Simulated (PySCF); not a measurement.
One of the candidates below gave these computed data.

All candidates are C8H15P.

* NMR, other nuclei: isotropic shieldings of nuclei other than C and H, by class: 27 (1 P) ppm [GIAO PBE0/pcSseg-1]
* Rotational structure: rotational constants A, B, C: 3.517, 0.603, 0.545 GHz [GFN2-xTB]
* Dipole: 1.32 D [PBE0/pcSseg-1]
* 1H NMR: chemical shifts (computed TMS as zero) by class: 9.36 (1 H), 2.64 (2 H), 2.25 (1 H), 1.84 (2 H), 1.83 (2 H), 1.73 (2 H), 1.38 (2 H), 1.10 (3 H) ppm [GIAO PBE0/pcSseg-1]
* 13C NMR: chemical shifts (computed TMS as zero) by class: 212.9 (1 C), 49.2 (1 C), 37.2 (2 C), 35.5 (1 C), 27.2 (2 C), 20.3 (1 C) ppm [GIAO PBE0/pcSseg-1]

Electronic properties: PySCF, gas phase, density fitting. Levels stand in brackets. One conformer (not necessarily the lowest) at the GFN2-xTB geometry, without solvent, vibrations or thermal averaging. NMR values are class means; diastereotopic atoms form classes of their own.

**Question.** Which candidate is it?
A. `CC1=C(C(C)(C)C)P1C`
B. `CC/C=P/C1CCCC1`
C. `CP(C1CCC1)C1CC1`
D. `CCP1C(C)=C1C(C)C`
E. `C=CP(C=C)C(C)(C)C`

**Answer.** B. It is `CC/C=P/C1CCCC1`. Numbering: `[CH3:1][CH2:2]/[CH:3]=[P:4]/[CH:5]1[CH2:6][CH2:7][CH2:8][CH2:9]1`. 8 carbons fall into 6 classes; from least to most shielded: carbon bonded to C, P and H [C3] (212.9 ppm), ring sp3 carbon bound to phosphorus [C5] (49.2 ppm), ring CH2 carbon [C6/C9] (37.2 ppm, 2 C, up to 3.0 ppm apart in this geometry), chain CH2 carbon [C2] (35.5 ppm), ring CH2 carbon [C7/C8] (27.2 ppm, 2 C), methyl carbon [C1] (20.3 ppm). Hydrogen classes from least to most shielded: 1 H on a carbon bonded to C, P and H, C3 (9.36 ppm), 2 H on a chain CH2 carbon, C2 (2.64 ppm), 1 H on an sp3 carbon bound to phosphorus, C5 (2.25 ppm), 2 H on 2 ring CH2 carbons, C6/C9 (1.84 ppm), 2 H on 2 ring CH2 carbons, C7/C8 (1.83 ppm), 2 H on 2 ring CH2 carbons, C7/C8 (1.73 ppm), 2 H on 2 ring CH2 carbons, C6/C9 (1.38 ppm), 3 H on a methyl carbon, C1 (1.10 ppm, a mean of values up to 0.6 ppm apart in this geometry). The other shieldings belong to: 27 ppm, phosphorus bonded to 2 C [P4]. The optimised geometry has point group C1 and is an asymmetric top.

The others, at the same levels:
- `CC1=C(C(C)(C)C)P1C` fails: its computed 13C shifts are 145.1 (1 C), 129.7 (1 C), 35.9 (1 C), 30.3 (3 C), 26.2 (1 C), 15.6 (1 C) ppm, 1H shifts are 2.54 (3 H), 1.29 (9 H), 0.65 (3 H) ppm and rotational constant A is 1.736 GHz (against 3.517 GHz).
- `CCP1C(C)=C1C(C)C` fails: it has 7 carbon classes against 6; its computed 13C shifts are 141.4 (1 C), 132.6 (1 C), 39.1 (1 C), 33.4 (1 C), 23.3 (2 C), 16.2 (1 C), 14.1 (1 C) ppm, 1H shifts are 2.88 (1 H), 2.55 (3 H), 1.34 (6 H), 1.06 (3 H), 0.83 (2 H) ppm and rotational constant A is 1.592 GHz (against 3.517 GHz).
- `CP(C1CCC1)C1CC1` fails: its computed 13C shifts are 39.8 (1 C), 25.8 (2 C), 20.2 (1 C), 14.8 (1 C), 14.6 (1 C), 4.4 (2 C) ppm, 1H shifts are 2.28 (1 H), 2.26 (1 H), 2.23 (2 H), 2.07 (1 H), 1.99 (2 H), 1.01 (3 H), 0.60 (2 H), 0.25 (2 H), 0.13 (1 H) ppm and rotational constant A is 2.361 GHz (against 3.517 GHz).
- `C=CP(C=C)C(C)(C)C` fails: it has 4 carbon classes against 6; its computed 13C shifts are 149.7 (2 C), 135.9 (2 C), 34.4 (1 C), 28.7 (3 C) ppm, 1H shifts are 6.70 (2 H), 6.28 (2 H), 5.95 (2 H), 1.12 (9 H) ppm and rotational constant A is 1.620 GHz (against 3.517 GHz).

Each candidate is one conformer, not necessarily the lowest. Dipoles, sizes and rotational constants follow the conformer. The torsions of the flexible species, by atom-mapped SMILES:
- `[CH3:1][C:2]1=[C:3]([C:4]([CH3:5])([CH3:6])[CH3:7])[P:8]1[CH3:9]`: C2–C3–C4–C5 -122°
- `[CH3:1][CH2:2][P:3]1[C:4]([CH3:5])=[C:6]1[CH:7]([CH3:8])[CH3:9]`: C1–C2–P3–C4 133°, C4–C6–C7–C8 3°
- `[CH3:1][P:2]([CH:3]1[CH2:4][CH2:5][CH2:6]1)[CH:7]1[CH2:8][CH2:9]1`: C1–P2–C3–C4 79°, C1–P2–C7–C8 -94°
- `[CH2:1]=[CH:2][P:3]([CH:4]=[CH2:5])[C:6]([CH3:7])([CH3:8])[CH3:9]`: C1–C2–P3–C4 38°, C2–P3–C4–C5 -154°, C2–P3–C6–C7 71°

The conformers of `CC/C=P/C1CCCC1` aren't listed.

Run times: 5 timed runs behind this (PBE0/pcSseg-1 NMR shielding; inputs of 24 atoms) took 56 s to 2.7 min of wall time each (median 2.6 min), on one thread of Intel Xeon Platinum 8375C (where recorded). Some hosts were shared with other jobs.
